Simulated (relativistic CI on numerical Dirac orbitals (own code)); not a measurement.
Level scheme of Pa

Computed by Dirac-Coulomb-Breit CI, KLI orbitals optimised for each configuration, model QED (radiative potential, 1s self-energy scaled to tabulated hydrogen-like ionisation energies), valence Slater integrals scaled by 0.85, P86 correlation energy added to each configuration (own radial code, finite nucleus).

Configuration list (outside the closed core [Rn]): 5f²6d7s², 5f6d²7s², 5f²6d²7s, 5f²7s²7p, 5f³7s², 5f²6d7s7p, 5f6d³7s, 5f6d7s²7p, 5f6d7s²8p, 6d²7s²6f, 5f²7s²6f, 5f7s²8s², 5f7s²6f7p, 5f²7s²8p, 5f³6d², 6d7s²5g7p, 5f6d7s²5g, 5f6d7s²9s, 6d²7s²7p, 6d²7s²7f, 5f6d²7s8s, 5f³7s8s, 5f7s²7p², 5f7s²7d8s, 6d³7s², 6d⁴7s, 6d³7s7p, 5f²6d³, 5f6d⁴, 5f6d³7p, 5f7s²7p7d, 5f7s7p²7d, 7s²7p²7d, 6d7s²8s², 6d²7s8s², 7s²7p8s², 6d7s7p8s², 6d7s²7d8s, 6d²7s7d8s, 7s²7p7d8s, 6d7s7p7d8s. Double excitations out of closed p, d and f shells are left out; levels of such configurations are missing from the list, as are those of other unlisted configurations, and high levels can miss mixing partners.

```tsv
No.	Configuration	Term	J	E (cm⁻¹)	%	Next component (%)	jj configuration (%)
1	5f6d²(3F)	⁴H°	7/2	0.0	54	26 ²G°	5f5/2 6d3/2^2 (74)
2	5f6d²(3F)	⁴I°	9/2	471.9	63	15 ²H°	5f5/2 6d3/2^2 (76)
3	5f²(3H)6d	⁴K	11/2	1154.9	61	15 ²I	5f5/2^2 6d3/2 (76)
4	5f6d²(3F)	⁴H°	9/2	2546.2	47	23 ²G°	5f5/2 6d3/2 6d5/2 (77)
5	5f6d²(3F)	⁴D°	1/2	3019.7	50	25 ²P°	5f5/2 6d3/2^2 (63)
6	5f6d²(3P)	⁴G°	5/2	3208.0	53	21 5f6d³7s ⁴G°	5f5/2 6d3/2^2 (33)
7	5f6d²(3F)	⁴I°	11/2	3284.9	70	7 5f6d³7s ⁴I°	5f5/2 6d3/2 6d5/2 (68)
8	5f6d²(3P)	⁴G°	7/2	3901.1	37	19 ²G°	5f5/2 6d3/2 6d5/2 (57)
9	5f6d²(3F)	²F°	7/2	3924.6	23	19 ²G°	5f5/2 6d3/2 6d5/2 (47)
10	5f²(3H)6d	⁴K	13/2	4294.1	63	18 5f²6d²7s ⁴K	5f5/2 5f7/2 6d3/2 (36)
11	5f6d²(3F)	⁴H°	9/2	4299.0	22	20 ²G°	5f5/2 6d3/2 6d5/2 (38)
12	5f²(3F)6d	⁴G	5/2	4350.9	62	20 ²F	5f5/2^2 6d3/2 (63)
13	5f6d²(3P)	⁴D°	5/2	4384.3	33	18 ²D°	5f5/2 6d3/2 6d5/2 (56)
14	5f6d²(3P)	⁴D°	3/2	4430.3	48	13 ⁴F°	5f5/2 6d3/2 6d5/2 (49)
15	5f6d²(3F)	⁴F°	3/2	4546.0	47	14 ⁴D°	5f5/2 6d3/2 6d5/2 (36)
16	5f²(3H)6d	⁴I	9/2	4575.6	62	21 ²H	5f5/2^2 6d3/2 (74)
17	5f6d³(4F)<5I°>7s	⁶I°	7/2	4628.4	78	5 5f6d²7s² ⁴H°	5f5/2 6d3/2^2 6d5/2 7s (37)
18	5f²(3F)6d	⁴H	7/2	4892.0	62	14 ²G	5f5/2^2 6d3/2 (65)
19	5f6d²(3P)	⁴F°	5/2	5071.4	30	24 ²F°	5f5/2 6d3/2 6d5/2 (45)
20	5f²(3H)6d²(3F)<5L>7s	⁶L	11/2	5170.4	69	11 5f²6d7s² ²I	5f5/2^2 6d3/2^2 7s (44)
21	5f6d²(3F)	⁴H°	11/2	5471.4	61	11 ²I°	5f5/2 6d3/2 6d5/2 (26)
22	5f6d³(4F)<5I°>7s	⁶I°	9/2	5555.4	84	3 ⁴I°	5f5/2 6d3/2^2 6d5/2 7s (56)
23	5f6d³(4F)<5G°>7s	⁶G°	3/2	5707.4	59	17 ⁴F°	5f5/2 6d3/2^2 6d5/2 7s (35)
24	5f²(3H)6d	²H	9/2	5722.3	60	9 ⁴H	5f5/2^2 6d5/2 (56)
25	5f²(3H)6d²(3F)<5L>7s	⁶L	11/2	5855.5	21	20 5f²6d7s² ²H	5f5/2^2 6d5/2 (38)
26	5f6d²(3F)	⁴I°	13/2	5947.1	55	14 ²I°	5f5/2 6d5/2^2 (31)
27	5f6d²(3F)	⁴G°	5/2	5965.9	54	8 ²F°	5f5/2 6d3/2^2 (43)
28	5f6d²(3F)	²S°	1/2	6138.5	33	22 ⁴P°	5f5/2 6d3/2 6d5/2 (51)
29	5f6d²(3F)	²G°	7/2	6440.3	26	23 ⁴F°	5f5/2 6d3/2 6d5/2 (31)
30	5f6d³(4F)<5G°>7s	⁶G°	5/2	6538.7	64	13 ⁴F°	5f5/2 6d3/2^2 6d5/2 7s (41)
31	5f6d²(3F)	²G°	9/2	6629.0	38	15 ⁴G°	5f5/2 6d5/2^2 (37)
32	5f²(3F)6d	⁴G	7/2	6679.7	66	8 ²F	5f5/2^2 6d5/2 (40)
33	5f6d³(4F)<5I°>7s	⁶I°	11/2	6730.3	81	7 ⁴I°	5f5/2 6d3/2^2 6d5/2 7s (47)
34	5f²(3H)6d²(3F)<5L>7s	⁶L	13/2	6788.0	83	8 5f²6d7s² ⁴K	5f5/2^2 6d3/2 6d5/2 7s (40)
35	5f6d³(4F)<5H°>7s	⁶H°	5/2	6950.4	84	4 ⁴G°	5f5/2 6d3/2^2 6d5/2 7s (41)
36	5f6d²(3P)	⁴F°	3/2	6962.3	25	21 5f6d³7s ⁶G°	5f5/2 6d3/2 6d5/2 (28)
37	5f6d²(1D)	²H°	9/2	7160.4	37	11 ⁴G°	5f5/2 6d5/2^2 (32)
38	5f6d³(4F)<5G°>7s	⁶G°	7/2	7193.3	24	18 5f6d²7s² ²G°	5f5/2 6d3/2^2 6d5/2 7s (23)
39	5f²(3H)6d²(3F)<5I>7s	⁶I	7/2	7288.9	82	13 ⁴H	5f5/2^2 6d3/2^2 7s (49)
40	5f6d²(3F)	⁴F°	5/2	7308.2	39	27 ²F°	5f5/2 6d3/2 6d5/2 (19)
41	5f6d³(4F)<5H°>7s	⁶H°	7/2	7450.2	56	14 ⁶G°	5f5/2 6d3/2^2 6d5/2 7s (38)
42	5f6d³(4F)<5S°>7s	⁶S°	5/2	7552.1	44	17 ⁴P°	5f5/2 6d3/2^2 6d5/2 7s (36)
43	5f²(3H)6d	⁴K	15/2	7565.4	45	29 5f²6d²7s ⁶L	5f5/2 5f7/2 6d5/2 (35)
44	5f²(3F)6d	⁴H	9/2	7582.6	59	11 5f²6d²7s ⁴H	5f5/2 5f7/2 6d3/2 (39)
45	5f6d³(4F)<5G°>7s	⁶G°	7/2	7822.0	33	22 ⁶H°	5f5/2 6d3/2^2 6d5/2 7s (32)
```

Energies count from the lowest computed level; ° marks odd parity. Percentages are summed over parent terms; the parents shown are those of the largest component, closed shells are left out there, and <> holds an intermediate term. Filled j subshells are mostly left out of the jj labels.

The mean weight of the leading LS term, summed over parents, in these 45 levels is 52 %, and that of the leading jj configuration (from the same eigenvectors) 46 %.

Correlation outside the listed configurations is missing or only estimated: errors of thousands of cm⁻¹ between configurations and terms are usual at this charge. Rates and lifetimes follow the computed energies and can be off by large factors. The fine structure of a lone outer electron comes out too small, for d and f at times inverted, and misplaced configurations move strength between like terms. 11 of the 30 excited levels that our extract of the measured tables holds in this range could be paired (the sources list more); they are missed by 1329 cm⁻¹ on average and 2605 at most, and levels without a partner can miss by more. Some levels of the ground configuration have no partner and can miss by 10 % or more. The computed lowest level isn't the tabulated ground level, which NIST ASD gives as 5f2 6d 7s2 4K11/2.

LS names give the leading component of a level, which can be under half, so a name can repeat, a term be missing and a line seem to break the LS rules.

Time and hardware: the calculation behind this took 16 s (wall time) on one thread of Arm Neoverse V2. The host was shared with other jobs, which can slow a run.
